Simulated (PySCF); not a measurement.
Geometry:
```
atom   x (Å)   y (Å)   z (Å)
 Si1   0.306  -0.215   0.421
  C2   0.262  -0.590   2.240
  C3  -0.378  -1.656   2.734
  H4   0.765   0.089   2.942
  H5  -0.895  -2.359   2.071
  H6  -0.417  -1.871   3.808
  C7   2.058  -0.118  -0.212
  C8   3.125  -0.462   0.520
  H9   2.232   0.244  -1.235
 H10   3.021  -0.832   1.547
 H11   4.149  -0.399   0.133
 O12  -0.454   1.215   0.027
 C13   0.006   2.505   0.338
 C14  -0.677   3.517  -0.554
 H15  -0.208   2.737   1.399
 H16   1.105   2.572   0.215
 H17  -0.357   4.540  -0.303
 H18  -0.437   3.325  -1.611
 H19  -1.769   3.453  -0.436
 O20  -0.578  -1.406  -0.311
 C21  -0.937  -1.430  -1.673
 C22  -1.977  -2.502  -1.900
 H23  -1.330  -0.443  -1.978
 H24  -0.044  -1.631  -2.296
 H25  -2.261  -2.552  -2.962
 H26  -1.587  -3.485  -1.596
 H27  -2.878  -2.293  -1.305
```

Geometry: PBE0-D3(BJ)/def2-SVP; GIAO shifts from PySCF, gas phase, non-relativistic, averaged over equivalent atoms.

At wB97X-D/pcSseg-1 (274 basis functions):
| atoms | δ (ppm) |
| --- | --- |
| Si1 | -30.2 |
| C3/C8 | 149.5 |
| C2/C7 | 139.6 |
| C13/C21 | 58.7 |
| C14/C22 | 20.3 |
| H5/H6/H10/H11 | 6.42 |
| H4/H9 | 6.21 |
| H15/H16/H23/H24 | 3.69 |
| H17/H18/H19/H25/H26/H27 | 1.28 |
| O12/O20 | 54.0 |

References, each an isolated molecule treated in the same way: ²⁹Si (σref 352.93), ¹³C (σref 184.54), ¹H (σref 31.38) vs TMS; ¹⁷O (σref 333.19) against H2O.

Question: Estimate the result of repeating the calculation with PBE0/pcSseg-1.

Answer: 
| atoms | δ at PBE0/pcSseg-1 | change |
| --- | --- | --- |
| Si1 | -31.0 | -0.8 |
| C3/C8 | 148.6 | -0.9 |
| C2/C7 | 139.6 | +0.0 |
| C13/C21 | 59.1 | +0.4 |
| C14/C22 | 20.0 | -0.3 |
| H5/H6/H10/H11 | 6.44 | +0.02 |
| H4/H9 | 6.28 | +0.07 |
| H15/H16/H23/H24 | 3.75 | +0.06 |
| H17/H18/H19/H25/H26/H27 | 1.27 | -0.01 |
| O12/O20 | 60.1 | +6.1 |

Shifts are taken against calculated references (same method and geometry level): TMS for ²⁹Si (σ = 351.99 ppm), ¹³C (σ = 184.41 ppm), ¹H (σ = 31.27 ppm); H2O for ¹⁷O (σ = 334.56 ppm).

The largest change is at O12/O20 (oxygen bonded to C, Si). Cost: 274 basis functions. The order of the carbon signals is the same at both levels.

Experimental scales use liquid or dissolved standards, which lie at an offset from isolated H2O (liquid H2O: subtract about 36 ppm).

Wall-clock times with 27 atoms in the input: wB97X-D/pcSseg-1 NMR shielding, 34 s; PBE0/pcSseg-1 NMR shielding, 38 s. They ran on 2 threads of AMD EPYC 9R45. The times give a sense of scale, and aren't a controlled comparison. The hosts were shared with other jobs.
